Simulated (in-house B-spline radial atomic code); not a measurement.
Successive ionisation energies of californium; each step leads to the configuration of the next row (after the last: [Kr] 4d3/2(2)). Dirac energy differences include first-order Breit, QED and recoil terms. NIST's values go from ground level to ground level; the uncertainty of those that are theory runs from under 0.1 % in few-electron ions to several per cent in heavy many-electron ones. Computed with an all-electron radial atomic-structure program (B-spline basis): Dirac-Hartree-Fock, jj configuration that fills j = l - 1/2 first, finite nuclei.

A number in brackets counts the electrons of a j subshell.

```json
{"ion": "Cf46+", "configuration": "[Kr] 4d10 4f5/2(6)", "ionisation energy (eV)": "2373.2", "tabulated value (eV)": "2320", "tabulated kind": "tabulated theory", "computed minus tabulated (eV)": "53", "highest orbital": "4f5/2", "largest mean radius (bohr)": "0.30587"}
{"ion": "Cf47+", "configuration": "[Kr] 4d10 4f5/2(5)", "ionisation energy (eV)": "2453.4", "tabulated value (eV)": "2410", "tabulated kind": "tabulated theory", "computed minus tabulated (eV)": "43", "highest orbital": "4f5/2", "largest mean radius (bohr)": "0.30442"}
{"ion": "Cf48+", "configuration": "[Kr] 4d10 4f5/2(4)", "ionisation energy (eV)": "2534.7", "tabulated value (eV)": "2490", "tabulated kind": "tabulated theory", "computed minus tabulated (eV)": "45", "highest orbital": "4f5/2", "largest mean radius (bohr)": "0.30297"}
{"ion": "Cf49+", "configuration": "[Kr] 4d10 4f5/2(3)", "ionisation energy (eV)": "?", "tabulated value (eV)": "?", "tabulated kind": "tabulated theory", "computed minus tabulated (eV)": "?", "highest orbital": "?", "largest mean radius (bohr)": "?"}
{"ion": "Cf50+", "configuration": "[Kr] 4d10 4f5/2(2)", "ionisation energy (eV)": "2700.2", "tabulated value (eV)": "2670", "tabulated kind": "tabulated theory", "computed minus tabulated (eV)": "30", "highest orbital": "4f5/2", "largest mean radius (bohr)": "0.30008"}
{"ion": "Cf51+", "configuration": "[Kr] 4d10 4f5/2(1)", "ionisation energy (eV)": "2784.5", "tabulated value (eV)": "2750", "tabulated kind": "tabulated theory", "computed minus tabulated (eV)": "34", "highest orbital": "4f5/2", "largest mean radius (bohr)": "0.29864"}
{"ion": "Cf52+", "configuration": "[Kr] 4d10", "ionisation energy (eV)": "3186.4", "tabulated value (eV)": "3186", "tabulated kind": "tabulated theory", "computed minus tabulated (eV)": "0", "highest orbital": "4d5/2", "largest mean radius (bohr)": "0.29721"}
{"ion": "Cf53+", "configuration": "[Kr] 4d3/2(4) 4d5/2(5)", "ionisation energy (eV)": "?", "tabulated value (eV)": "?", "tabulated kind": "tabulated theory", "computed minus tabulated (eV)": "?", "highest orbital": "?", "largest mean radius (bohr)": "?"}
{"ion": "Cf54+", "configuration": "[Kr] 4d3/2(4) 4d5/2(4)", "ionisation energy (eV)": "3342.4", "tabulated value (eV)": "3340", "tabulated kind": "tabulated theory", "computed minus tabulated (eV)": "2", "highest orbital": "4d5/2", "largest mean radius (bohr)": "0.29493"}
{"ion": "Cf55+", "configuration": "[Kr] 4d3/2(4) 4d5/2(3)", "ionisation energy (eV)": "3421.3", "tabulated value (eV)": "3424", "tabulated kind": "tabulated theory", "computed minus tabulated (eV)": "-3", "highest orbital": "4d5/2", "largest mean radius (bohr)": "0.2938"}
{"ion": "Cf56+", "configuration": "[Kr] 4d3/2(4) 4d5/2(2)", "ionisation energy (eV)": "3500.8", "tabulated value (eV)": "3503", "tabulated kind": "tabulated theory", "computed minus tabulated (eV)": "-2", "highest orbital": "4d5/2", "largest mean radius (bohr)": "0.29268"}
{"ion": "Cf57+", "configuration": "[Kr] 4d3/2(4) 4d5/2(1)", "ionisation energy (eV)": "3580.9", "tabulated value (eV)": "3581", "tabulated kind": "tabulated theory", "computed minus tabulated (eV)": "0", "highest orbital": "4d5/2", "largest mean radius (bohr)": "0.29156"}
{"ion": "Cf58+", "configuration": "[Kr] 4d3/2(4)", "ionisation energy (eV)": "?", "tabulated value (eV)": "?", "tabulated kind": "tabulated theory", "computed minus tabulated (eV)": "?", "highest orbital": "?", "largest mean radius (bohr)": "?"}
{"ion": "Cf59+", "configuration": "[Kr] 4d3/2(3)", "ionisation energy (eV)": "3829.6", "tabulated value (eV)": "3828", "tabulated kind": "tabulated theory", "computed minus tabulated (eV)": "2", "highest orbital": "4d3/2", "largest mean radius (bohr)": "0.28925"}
```

Task: Fill in the row of Cf49+.

Result: ionisation energy (eV): 2616.9; tabulated value (eV): 2580; computed minus tabulated (eV): 37; highest orbital: 4f5/2; largest mean radius (bohr): 0.30152.

Task: Fill in the row of Cf53+.

Result: ionisation energy (eV): 3264.1; tabulated value (eV): 3261; computed minus tabulated (eV): 3; highest orbital: 4d5/2; largest mean radius (bohr): 0.29607.

Task: Fill in the row of Cf58+.

Result: ionisation energy (eV): 3746.5; tabulated value (eV): 3747; computed minus tabulated (eV): -1; highest orbital: 4d3/2; largest mean radius (bohr): 0.29045.

Time and hardware: 15 timed runs behind this took 0.32 to 0.7 s of wall time each (median 0.51 s), on one thread (processor not recorded).
